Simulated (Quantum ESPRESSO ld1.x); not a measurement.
These are the eigenvalues of the occupied orbitals of an atom or ion with whole-number occupations (Ry). All-electron calculation, scalar-relativistic Kohn-Sham, LDA (Slater exchange, Perdew-Wang correlation), spin-polarised, spherical densities, point nucleus. Program: ld1.x of Quantum ESPRESSO 7.5.

1s up: -8527.32
1s down: -8524.25
2s up: -2151.21
4p up: -474.352

Which element is it, and in what charge state? The configuration may be excited. Open shells, if any, are filled with parallel spins first.

Answer. Z = 88, radium, charge +84: Ra84+ in [He] 2s1 4p1. The list shows which subshells hold electrons but not how many an open one holds; the 1s level, -4263.7 hartree, gives Z - s = 92.3 by -(Z - s)^2/2, which with screening and relativity narrows Z to a few neighbours, and the depths of the outer levels then fix element, charge and occupations together.

Cost: the calculation behind this needed 0.61 s on one thread (processor not recorded).
